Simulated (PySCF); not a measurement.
Input for PySCF:
```python
from pyscf import gto, scf, dft

mol = gto.M(
    atom='''
C     0.67023001   -1.21301268    0.01660638
C    -0.69813799   -1.21042624    0.01090450
C    -1.35138918    0.02093919   -0.00584071
C    -0.54991544    1.15118291   -0.01540279
N     0.76543740    1.10803952   -0.00945833
C     1.40217708   -0.05556826    0.00644601
H    -1.26564203   -2.13039141    0.01903934
H    -2.42934792    0.09083587   -0.01110606
H    -0.98188245    2.14375647   -0.02850853
H     2.48102376   -0.01916706    0.01050327
''',
    basis='3-21g',
    spin=1,
    verbose=4,
)

mf = dft.UKS(mol)
mf.xc = 'r2scan'
mf.kernel()
```

Problem. Predict the Mulliken (on the basis functions themselves) charges in atom order from R2SCAN/3-21G (PySCF).

Solution. C1 0.00, C2 -0.25, C3 -0.26, C4 0.07, N5 -0.54, C6 0.00, H7 0.25, H8 0.23, H9 0.25, H10 0.25

Problem. Predict the dipole moment from R2SCAN/3-21G.

Solution. 1.85 D

Problem. What is the computed nuclear repulsion energy (R2SCAN/3-21G)?

Solution. 198.6774 Eh

Problem. What is the computed total energy (R2SCAN/3-21G)?

Solution. -246.0856 Eh

Problem. Give the HOMO energy at the level R2SCAN/3-21G.

Solution. -5.52 eV

Problem. Estimate the <S^2> that R2SCAN/3-21G returns for this input.

Solution. 0.761

These values belong to the state on which the SCF converged, which isn't shown to be the lowest.
